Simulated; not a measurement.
Q: Rg0.25-, configuration [Rn] 5f14 6d9.25 7s1 7p1 (fractional occupations, a model configuration). Method: scalar-relativistic Kohn-Sham, r2SCAN, spin-unpolarised, spherical densities, finite nucleus; meta-GGA in the generalised Kohn-Sham scheme; Fermi nuclear charge, rms radius 6.05 fm (estimated from 0.836 A^(1/3) + 0.57 fm); computed with a radial shooting solver on a logarithmic mesh with Libxc functionals. Some entries of the table are withheld. Estimate them.

orbital  occ.  eigenvalue (Ry)  <r> (bohr)  <r^2> (bohr^2)
1s          2        -13793.45    0.009981       0.0001452
2s          2        -2798.296         (1)        0.002113
2p          6        -2116.171     0.04205        0.002181
3s          2        -749.1320      0.1093         0.01373
3p          6        -566.5181      0.1187         0.01639
3d         10        -453.1297      0.1095         0.01400
4s          2              (2)      0.2332         0.06138
4p          6        -153.9661      0.2608         0.07726
4d         10        -110.6252      0.2696         0.08346
4f         14        -70.13342      0.2564         0.07580
5s          2        -54.53175      0.4629          0.2395
5p          6        -35.04620         (3)          0.3195
5d         10        -19.32266      0.6028          0.4114
6s          2         -9.53592      0.9543           1.016
5f         14         -4.86921      0.7296          0.6207
6p          6         -4.37501       1.199           1.614
7s          1         -0.68466       2.493           7.064
6d       9.25         -0.59399       1.796           3.785
7p          1         -0.04950       5.031           30.95

A: 
(1) 2s <r> (bohr): 0.04189
(2) 4s eigenvalue (Ry): -213.1772
(3) 5p <r> (bohr): 0.5338

Time and hardware: the calculation behind this needed 0.23 s on one thread (processor not recorded).
